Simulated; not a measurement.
**Nudged elastic band run: C3H6OSi**

The input (input.yaml):

```yaml
crystal:
  periodic: [false, false, false]
  atoms:
    - { symbol: C, position_ang: [-2.149961, 0.656701, -0.20688] }
    - { symbol: C, position_ang: [-0.996999, 0.071066, 0.076244] }
    - { symbol: C, position_ang: [0.180964, -0.489851, 0.340524] }
    - { symbol: O, position_ang: [0.377167, -1.604265, 1.143976] }
    - { symbol: Si, position_ang: [1.79612, 0.207343, -0.391622] }
    - { symbol: H, position_ang: [-2.757369, 0.358542, -1.082598] }
    - { symbol: H, position_ang: [-2.560558, 1.473392, 0.41791] }
    - { symbol: H, position_ang: [-0.497005, -1.895831, 1.473109] }
    - { symbol: H, position_ang: [2.730346, 0.612089, 0.717745] }
    - { symbol: H, position_ang: [2.477068, -0.845615, -1.225308] }
    - { symbol: H, position_ang: [1.465428, 1.399529, -1.242498] }
basis:
  gaussian: { orbitals: def2-SVP }
hamiltonian:
  xc: revpbe
neb:
  order_check: false
  images: 9
  f_tol: 0.05
  max_iterations: 60
  final_atoms:
    - { symbol: C, position_ang: [-2.20164144, 0.83444655, -0.22672472] }
    - { symbol: C, position_ang: [-1.13390866, 0.1176551, 0.07824131] }
    - { symbol: C, position_ang: [-0.01068291, -0.54113187, 0.35802816] }
    - { symbol: O, position_ang: [-0.00592535, -1.6477817, 1.20192497] }
    - { symbol: Si, position_ang: [1.63911894, 0.13515385, -0.30897155] }
    - { symbol: H, position_ang: [-2.81236471, 0.61823127, -1.12351991] }
    - { symbol: H, position_ang: [-2.53874694, 1.67698227, 0.40638198] }
    - { symbol: H, position_ang: [0.83976323, -2.116924, 1.07706692] }
    - { symbol: H, position_ang: [2.44228618, 0.77532156, 0.7949677] }
    - { symbol: H, position_ang: [2.44774174, -1.03286901, -0.82556899] }
    - { symbol: H, position_ang: [1.39956093, 1.12401597, -1.41122387] }
  initial_path:
    images:
      - { positions_ang: [[-2.149961, 0.656701, -0.20688], [-0.996999, 0.071066, 0.076244], [0.180964, -0.489851, 0.340524], [0.377167, -1.604265, 1.143976], [1.79612, 0.207343, -0.391622], [-2.757369, 0.358542, -1.082598], [-2.560558, 1.473392, 0.41791], [-0.497005, -1.895831, 1.473109], [2.730346, 0.612089, 0.717745], [2.477068, -0.845615, -1.225308], [1.465428, 1.399529, -1.242498]] }
      - { positions_ang: [[-2.1326231, 0.68547672, -0.15480346], [-0.99742598, 0.09556126, 0.09802498], [0.16003778, -0.48546183, 0.33926721], [0.32313707, -1.6115532, 1.12606972], [1.7747531, 0.19191613, -0.38395297], [-2.754885, 0.42222526, -1.0318014], [-2.52657623, 1.49772509, 0.4864196], [-0.40736051, -1.98506397, 1.24841869], [2.59063389, 0.78936389, 0.62675904], [2.54421853, -0.83231509, -0.98071988], [1.49129147, 1.17522574, -1.35307953]] }
      - { positions_ang: [[-2.11528519, 0.71425244, -0.10272693], [-0.99785296, 0.12005652, 0.11980597], [0.13911155, -0.48107266, 0.33801042], [0.26910714, -1.61884141, 1.10816344], [1.75338619, 0.17648925, -0.37628393], [-2.75240099, 0.48590851, -0.9810048], [-2.49259447, 1.52205819, 0.55492919], [-0.31771603, -2.07429694, 1.02372838], [2.45092178, 0.96663878, 0.53577308], [2.61136905, -0.81901518, -0.73613176], [1.51715493, 0.95092249, -1.46366105]] }
      - { positions_ang: [[-2.09794729, 0.74302816, -0.05065039], [-0.99827994, 0.14455178, 0.14158695], [0.11818533, -0.47668349, 0.33675363], [0.21507721, -1.62612961, 1.09025716], [1.73201929, 0.16106238, -0.3686149], [-2.74991699, 0.54959177, -0.9302082], [-2.4586127, 1.54639128, 0.62343879], [-0.22807154, -2.16352991, 0.79903807], [2.31120966, 1.14391368, 0.44478712], [2.67851958, -0.80571527, -0.49154365], [1.5430184, 0.72661923, -1.57424258]] }
      - { positions_ang: [[-2.08060939, 0.77180388, 0.00142615], [-0.99870692, 0.16904704, 0.16336793], [0.0972591, -0.47229433, 0.33549684], [0.16104727, -1.63341782, 1.07235088], [1.71065238, 0.14563551, -0.36094587], [-2.74743298, 0.61327502, -0.8794116], [-2.42463094, 1.57072437, 0.69194838], [-0.13842705, -2.25276287, 0.57434775], [2.17149755, 1.32118857, 0.35380116], [2.7456701, -0.79241535, -0.24695553], [1.56888187, 0.50231597, -1.68482411]] }
      - { positions_ang: [[-2.06327148, 0.8005796, 0.05350268], [-0.9991339, 0.1935423, 0.18514892], [0.07633288, -0.46790516, 0.33424005], [0.10701734, -1.64070602, 1.05444461], [1.68928548, 0.13020863, -0.35327683], [-2.74494898, 0.67695828, -0.828615], [-2.39064917, 1.59505747, 0.76045798], [-0.04878256, -2.34199584, 0.34965744], [2.03178544, 1.49846346, 0.2628152], [2.81282063, -0.77911544, -0.00236741], [1.59474533, 0.27801272, -1.79540564]] }
      - { positions_ang: [[-2.09094547, 0.80735299, -0.0025428], [-1.02608885, 0.17836486, 0.1637674], [0.05892972, -0.4825505, 0.33899767], [0.0844288, -1.64212116, 1.08394068], [1.67925217, 0.13119768, -0.34441578], [-2.75843213, 0.66521288, -0.88759598], [-2.42026873, 1.61144243, 0.68964278], [0.1289266, -2.29698147, 0.49513934], [2.11388559, 1.35383508, 0.3692457], [2.73980485, -0.82986616, -0.16700773], [1.55570845, 0.44721337, -1.71856928]] }
      - { positions_ang: [[-2.11861946, 0.81412638, -0.05858828], [-1.0530438, 0.16318742, 0.14238588], [0.04152656, -0.49719584, 0.34375529], [0.06184027, -1.6435363, 1.11343675], [1.66921886, 0.13218672, -0.33555472], [-2.77191527, 0.65346748, -0.94657696], [-2.44988828, 1.62782739, 0.61882758], [0.30663575, -2.2519671, 0.64062124], [2.19598574, 1.2092067, 0.4756762], [2.66678907, -0.88061687, -0.33164804], [1.51667157, 0.61641402, -1.64173293]] }
      - { positions_ang: [[-2.14629346, 0.82089977, -0.11463376], [-1.07999876, 0.14800998, 0.12100435], [0.0241234, -0.51184119, 0.34851291], [0.03925173, -1.64495143, 1.14293282], [1.65918555, 0.13317576, -0.32669366], [-2.78539842, 0.64172207, -1.00555794], [-2.47950784, 1.64421235, 0.54801238], [0.48434491, -2.20695273, 0.78610313], [2.27808588, 1.06457832, 0.5821067], [2.59377329, -0.93136758, -0.49628836], [1.47763469, 0.78561467, -1.56489658]] }
      - { positions_ang: [[-2.17396745, 0.82767316, -0.17067924], [-1.10695371, 0.13283254, 0.09962283], [0.00672025, -0.52648653, 0.35327054], [0.01666319, -1.64636657, 1.1724289], [1.64915225, 0.13416481, -0.31783261], [-2.79888156, 0.62997667, -1.06453893], [-2.50912739, 1.66059731, 0.47719718], [0.66205407, -2.16193837, 0.93158503], [2.36018603, 0.91994994, 0.6885372], [2.52075752, -0.9821183, -0.66092867], [1.43859781, 0.95481532, -1.48806023]] }
      - { positions_ang: [[-2.20164144, 0.83444655, -0.22672472], [-1.13390866, 0.1176551, 0.07824131], [-0.01068291, -0.54113187, 0.35802816], [-0.00592535, -1.6477817, 1.20192497], [1.63911894, 0.13515385, -0.30897155], [-2.81236471, 0.61823127, -1.12351991], [-2.53874694, 1.67698227, 0.40638198], [0.83976323, -2.116924, 1.07706692], [2.44228618, 0.77532156, 0.7949677], [2.44774174, -1.03286901, -0.82556899], [1.39956093, 1.12401597, -1.41122387]] }
```

Command:

```bash
$ dft run input.yaml --threads 2 --pin off --max-ram 3072MiB --backend cpu --events-out ev --progress --plain --runs-dir out
```

Output, in part (warnings, iteration lines, the closing report on the highest movable image, with atoms numbered from 0):

```
NEB end point (image 0): max|allowed force component| = 1.060e-2 eV/Å (the criterion of neb.relax_end_points is 1.000e-2)
NEB end point (image 10): max|allowed force component| = 9.785e-3 eV/Å (the criterion of neb.relax_end_points is 1.000e-2)
NEB iter   1: max|band force component| = 2.052e1 eV/Å  barrier→ = 3.1152 eV  barrier← = 2.9989 eV  Δτ_max = 0.1980 Å  (317 SCF iters)
NEB iter   2: max|band force component| = 1.752e0 eV/Å  barrier→ = 0.4683 eV  barrier← = 0.3520 eV  Δτ_max = 0.1932 Å  (311 SCF iters)
NEB iter   3: max|band force component| = 1.540e0 eV/Å  barrier→ = 0.3566 eV  barrier← = 0.2403 eV  Δτ_max = 0.2000 Å  (302 SCF iters)
NEB iter   4: max|band force component| = 1.657e0 eV/Å  barrier→ = 0.4407 eV  barrier← = 0.3244 eV  Δτ_max = 0.1008 Å  (265 SCF iters)
NEB iter   5: max|band force component| = 5.721e-1 eV/Å  barrier→ = 0.3014 eV  barrier← = 0.1851 eV  Δτ_max = 0.1492 Å  (274 SCF iters)
NEB iter   6: max|band force component| = 1.015e0 eV/Å  barrier→ = 0.2960 eV  barrier← = 0.1797 eV  Δτ_max = 0.0519 Å  (277 SCF iters)
NEB iter   7: max|band force component| = 7.444e-1 eV/Å  barrier→ = 0.2803 eV  barrier← = 0.1640 eV  Δτ_max = 0.0747 Å  (287 SCF iters)
NEB iter   8: max|band force component| = 1.944e-1 eV/Å  barrier→ = 0.2696 eV  barrier← = 0.1533 eV  CI = image 5  Δτ_max = 0.1458 Å  (276 SCF iters)
NEB iter   9: max|band force component| = 1.495e0 eV/Å  barrier→ = 0.4039 eV  barrier← = 0.2876 eV  CI = image 6  Δτ_max = 0.0749 Å  (272 SCF iters)
NEB iter  10: max|band force component| = 1.555e0 eV/Å  barrier→ = 0.2860 eV  barrier← = 0.1697 eV  CI = image 6  Δτ_max = 0.0375 Å  (271 SCF iters)
NEB iter  11: max|band force component| = 5.688e-1 eV/Å  barrier→ = 0.2752 eV  barrier← = 0.1589 eV  CI = image 5  Δτ_max = 0.0747 Å  (274 SCF iters)
NEB iter  12: max|band force component| = 1.160e0 eV/Å  barrier→ = 0.2895 eV  barrier← = 0.1732 eV  CI = image 5  Δτ_max = 0.0375 Å  (269 SCF iters)
NEB iter  13: max|band force component| = 5.942e-1 eV/Å  barrier→ = 0.2926 eV  barrier← = 0.1763 eV  CI = image 5  Δτ_max = 0.0660 Å  (276 SCF iters)
NEB iter  14: max|band force component| = 2.284e-1 eV/Å  barrier→ = 0.2885 eV  barrier← = 0.1722 eV  CI = image 5  Δτ_max = 0.0705 Å  (279 SCF iters)
NEB iter  15: max|band force component| = 1.337e-1 eV/Å  barrier→ = 0.2789 eV  barrier← = 0.1626 eV  CI = image 5  Δτ_max = 0.0743 Å  (278 SCF iters)
NEB iter  16: max|band force component| = 1.009e-1 eV/Å  barrier→ = 0.2697 eV  barrier← = 0.1534 eV  CI = image 5  Δτ_max = 0.0745 Å  (280 SCF iters)
NEB iter  17: max|band force component| = 4.813e-1 eV/Å  barrier→ = 0.2610 eV  barrier← = 0.1447 eV  CI = image 5  Δτ_max = 0.0378 Å  (277 SCF iters)
NEB iter  18: max|band force component| = 1.827e0 eV/Å  barrier→ = 0.2567 eV  barrier← = 0.1403 eV  CI = image 5  Δτ_max = 0.0187 Å  (276 SCF iters)
NEB iter  19: max|band force component| = 4.819e-1 eV/Å  barrier→ = 0.2545 eV  barrier← = 0.1382 eV  CI = image 5  Δτ_max = 0.0372 Å  (283 SCF iters)
NEB iter  20: max|band force component| = 1.591e-1 eV/Å  barrier→ = 0.2502 eV  barrier← = 0.1339 eV  CI = image 5  Δτ_max = 0.0744 Å  (272 SCF iters)
NEB iter  21: max|band force component| = 2.253e0 eV/Å  barrier→ = 0.2421 eV  barrier← = 0.1257 eV  CI = image 5  Δτ_max = 0.0381 Å  (267 SCF iters)
NEB iter  22: max|band force component| = 4.257e-1 eV/Å  barrier→ = 0.2382 eV  barrier← = 0.1219 eV  CI = image 5  Δτ_max = 0.0744 Å  (282 SCF iters)
NEB iter  23: max|band force component| = 1.654e-1 eV/Å  barrier→ = 0.2316 eV  barrier← = 0.1152 eV  CI = image 5  Δτ_max = 0.1485 Å  (269 SCF iters)
NEB iter  24: max|band force component| = 2.251e-1 eV/Å  barrier→ = 0.2277 eV  barrier← = 0.1114 eV  CI = image 5  Δτ_max = 0.0747 Å  (268 SCF iters)
NEB iter  25: max|band force component| = 5.610e-1 eV/Å  barrier→ = 0.2185 eV  barrier← = 0.1022 eV  CI = image 5  Δτ_max = 0.0375 Å  (273 SCF iters)
NEB iter  26: max|band force component| = 2.102e-1 eV/Å  barrier→ = 0.2178 eV  barrier← = 0.1015 eV  CI = image 5  Δτ_max = 0.0750 Å  (277 SCF iters)
NEB iter  27: max|band force component| = 8.749e-1 eV/Å  barrier→ = 0.2174 eV  barrier← = 0.1010 eV  CI = image 5  Δτ_max = 0.0372 Å  (274 SCF iters)
NEB iter  28: max|band force component| = 2.861e-1 eV/Å  barrier→ = 0.2172 eV  barrier← = 0.1009 eV  CI = image 5  Δτ_max = 0.0166 Å  (282 SCF iters)
NEB iter  29: max|band force component| = 1.678e-1 eV/Å  barrier→ = 0.2172 eV  barrier← = 0.1008 eV  CI = image 5  Δτ_max = 0.0294 Å  (281 SCF iters)
NEB iter  30: max|band force component| = 9.728e-2 eV/Å  barrier→ = 0.2171 eV  barrier← = 0.1008 eV  CI = image 5  Δτ_max = 0.0108 Å  (262 SCF iters)
NEB iter  31: max|band force component| = 8.504e-2 eV/Å  barrier→ = 0.2171 eV  barrier← = 0.1008 eV  CI = image 5  Δτ_max = 0.0740 Å  (262 SCF iters)
NEB iter  32: max|band force component| = 6.404e-1 eV/Å  barrier→ = 0.2264 eV  barrier← = 0.1101 eV  CI = image 4  Δτ_max = 0.0372 Å  (276 SCF iters)
NEB iter  33: max|band force component| = 3.568e-1 eV/Å  barrier→ = 0.2170 eV  barrier← = 0.1007 eV  CI = image 5  Δτ_max = 0.0740 Å  (277 SCF iters)
NEB iter  34: max|band force component| = 5.498e-1 eV/Å  barrier→ = 0.2171 eV  barrier← = 0.1008 eV  CI = image 5  Δτ_max = 0.0373 Å  (276 SCF iters)
NEB iter  35: max|band force component| = 4.544e-1 eV/Å  barrier→ = 0.2171 eV  barrier← = 0.1008 eV  CI = image 5  Δτ_max = 0.0373 Å  (248 SCF iters)
NEB iter  36: max|band force component| = 1.118e-1 eV/Å  barrier→ = 0.2171 eV  barrier← = 0.1008 eV  CI = image 5  Δτ_max = 0.0753 Å  (243 SCF iters)
NEB iter  37: max|band force component| = 6.119e-1 eV/Å  barrier→ = 0.2477 eV  barrier← = 0.1314 eV  CI = image 4  Δτ_max = 0.0373 Å  (235 SCF iters)
NEB iter  38: max|band force component| = 7.934e-1 eV/Å  barrier→ = 0.2190 eV  barrier← = 0.1027 eV  CI = image 5  Δτ_max = 0.0186 Å  (277 SCF iters)
NEB iter  39: max|band force component| = 3.208e-1 eV/Å  barrier→ = 0.2177 eV  barrier← = 0.1014 eV  CI = image 5  Δτ_max = 0.0302 Å  (283 SCF iters)
NEB iter  40: max|band force component| = 1.441e-1 eV/Å  barrier→ = 0.2173 eV  barrier← = 0.1010 eV  CI = image 5  Δτ_max = 0.0372 Å  (287 SCF iters)
NEB iter  41: max|band force component| = 2.678e-1 eV/Å  barrier→ = 0.2202 eV  barrier← = 0.1039 eV  CI = image 6  Δτ_max = 0.0187 Å  (285 SCF iters)
NEB iter  42: max|band force component| = 3.020e-1 eV/Å  barrier→ = 0.2172 eV  barrier← = 0.1009 eV  CI = image 5  Δτ_max = 0.0094 Å  (283 SCF iters)
NEB iter  43: max|band force component| = 1.157e-1 eV/Å  barrier→ = 0.2171 eV  barrier← = 0.1008 eV  CI = image 5  Δτ_max = 0.0186 Å  (288 SCF iters)
NEB iter  44: max|band force component| = 1.872e-1 eV/Å  barrier→ = 0.2171 eV  barrier← = 0.1007 eV  CI = image 5  Δτ_max = 0.0093 Å  (287 SCF iters)
NEB iter  45: max|band force component| = 5.851e-2 eV/Å  barrier→ = 0.2172 eV  barrier← = 0.1009 eV  CI = image 5  Δτ_max = 0.0186 Å  (266 SCF iters)
NEB iter  46: max|band force component| = 4.856e-2 eV/Å  barrier→ = 0.2171 eV  barrier← = 0.1007 eV  CI = image 5  Δτ_max = 0.0000 Å  (551 SCF iters)
Total energy: -13121.63153455 eV, -482.2110647335 hartree
Atom 0 at    -2.208505     0.734662    -0.195341 Å, force     0.010276     0.014100    -0.009763 eV/Å
Atom 1 at    -1.068319     0.156487     0.137825 Å, force     0.001618    -0.006517    -0.007580 eV/Å
Atom 2 at     0.106277    -0.392045     0.432694 Å, force    -0.009930     0.002133     0.012287 eV/Å
Atom 3 at     0.246239    -1.377312     1.432665 Å, force     0.013706    -0.000688    -0.012165 eV/Å
Atom 4 at     1.737895     0.172447    -0.370529 Å, force     0.002598    -0.000028     0.001422 eV/Å
Atom 5 at    -2.832554     0.352489    -1.023456 Å, force    -0.004796    -0.004584     0.004328 eV/Å
Atom 6 at    -2.582144     1.625303     0.341704 Å, force    -0.005450    -0.003556     0.004855 eV/Å
Atom 7 at     0.105558    -2.244838     1.007209 Å, force    -0.007394    -0.001508     0.006321 eV/Å
Atom 8 at     2.677668     0.686198     0.687626 Å, force    -0.000835     0.000476     0.000086 eV/Å
Atom 9 at     2.392837    -1.014225    -1.032804 Å, force    -0.000308     0.000368     0.000397 eV/Å
Atom 10 at     1.490250     1.243933    -1.396992 Å, force     0.000516    -0.000196    -0.000188 eV/Å
Dipole moment:    -0.197761    -0.134012    -0.225355 e Å
```

The run converged. A vibrational analysis at the climbing image gives one clearly imaginary mode, 357i cm⁻¹: a first-order saddle point.

Final band (atoms are numbered from 1 in the order of the input):

```csv
image,path coordinate (Å),energy (eV),dihedral C2–C3–O4–H8 (°)
0,0.00,0.000,0
1,0.24,0.011,9
2,0.47,0.059,25
3,0.71,0.129,45
4,0.95,0.192,67
5,1.18,0.217,89
6,1.41,0.204,109
7,1.64,0.171,126
8,1.87,0.138,142
9,2.10,0.119,158
10,2.34,0.116,165
```

The run took 6.4 min on 2 threads of Intel(R) Xeon(R) 6975P-C (Granite Rapids), with other jobs on the host, peak memory 0.15 GiB.
